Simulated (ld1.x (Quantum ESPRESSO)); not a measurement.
Scattering properties, RRKJ potential for Am

ld1.x (Quantum ESPRESSO) 7.5 input, shortened:

```
&input
   title='Am', zed=95., rel=1, dft='PBE', iswitch=3,
   config='[Rn] 5f6 6d1 7s2 7p0'
 /
 &inputp
   pseudotype=2, tm=.false., rho0=0.001, lloc=0,
   nlcc=.true., rcore=0.80
 /
4
6P  2  1   6.00   0.00  2.75  2.75  0.0
5D  3  2  10.00   0.00  1.45  1.45  0.0
5F  4  3   6.00   0.00  1.00  1.00  0.0
6S  1  0   2.00   0.00  1.60  1.60  0.0
 &test
   configts(1)='5d10 5f6 6s2 6p6 6d1 7s2 7p0'
 /
```

Occupied shells without a wave of their own: 6d, 7s. They enter only through the test configuration that unscreens the potential, and ld1.x also counts them in the model core charge.

The phase is arctan(r·u′/u) with u = r·R(r), unwrapped; energies in Ry, scanned from -11 to 5 Ry. A pole is an energy at which the radial function vanishes at the test radius. The pseudo phase is shifted by a multiple of π to meet the all-electron one at the reference energy, and phase errors are pseudo minus all-electron; the curves can meet again beyond the range given. Levels narrower than the energy grid can be missing from the lists of poles.

```
channel  radius (bohr)  reference energy (Ry)  poles, all-electron  poles, pseudo  unbroken range about the reference energy with phases within 0.05 rad  phase error 1 Ry above the reference energy (rad)
      s           3.01                  -3.97          -3.93, 2.21    -3.93, 2.01                                                             below -0.4                                             -0.000
      p           3.01                  -1.86          -1.68, 4.05    -1.68, 3.41                                                              below 0.3                                             -0.004
      d           3.01                  -8.50                 0.80           1.06                                                             below -0.7                                             +0.000
      f           3.01                  -0.44          -0.37, 3.82    -0.37, 3.90                                                        the whole range                                             +0.001
```

The potential misses its own reference levels by up to 0.7 eV. ld1.x takes every shell without a wave as core, so the model core holds the 6d, 7s electrons as well and exchange and correlation see them twice. This cancels in the reference configuration, but the file is broken for other ones, and its errors say nothing about a proper core correction.

Phases in the f channel:

| E (Ry) | all-electron | pseudo |
| --- | --- | --- |
| -11.00 | 1.473 | 1.473 |
| -10.52 | 1.471 | 1.471 |
| -10.04 | 1.468 | 1.468 |
| -9.56 | 1.466 | 1.466 |
| -9.08 | 1.464 | 1.464 |
| -8.60 | 1.461 | 1.461 |
| -8.12 | 1.458 | 1.458 |
| -7.64 | 1.454 | 1.454 |
| -7.16 | 1.451 | 1.451 |
| -6.68 | 1.447 | 1.447 |
| -6.20 | 1.442 | 1.442 |
| -5.72 | 1.438 | 1.438 |
| -5.24 | 1.432 | 1.432 |
| -4.76 | 1.426 | 1.426 |
| -4.28 | 1.419 | 1.419 |
| -3.80 | 1.411 | 1.411 |
| -3.32 | 1.401 | 1.401 |
| -2.84 | 1.389 | 1.389 |
| -2.36 | 1.373 | 1.374 |
| -1.88 | 1.353 | 1.353 |
| -1.40 | 1.323 | 1.323 |
| -0.92 | 1.260 | 1.260 |
| -0.44 | -1.213 | -1.213 |
| 0.04 | -1.835 | -1.834 |
| 0.52 | -1.956 | -1.955 |
| 1.00 | -2.169 | -2.164 |
| 1.48 | -2.811 | -2.787 |
| 1.96 | -3.980 | -3.954 |
| 2.44 | -4.415 | -4.404 |
| 2.92 | -4.575 | -4.567 |
| 3.40 | -4.660 | -4.653 |
| 3.88 | -4.718 | -4.710 |
| 4.36 | -4.767 | -4.757 |
| 4.84 | -4.817 | -4.803 |

The run behind this took 2.7 s (wall time) on one thread (processor not recorded).
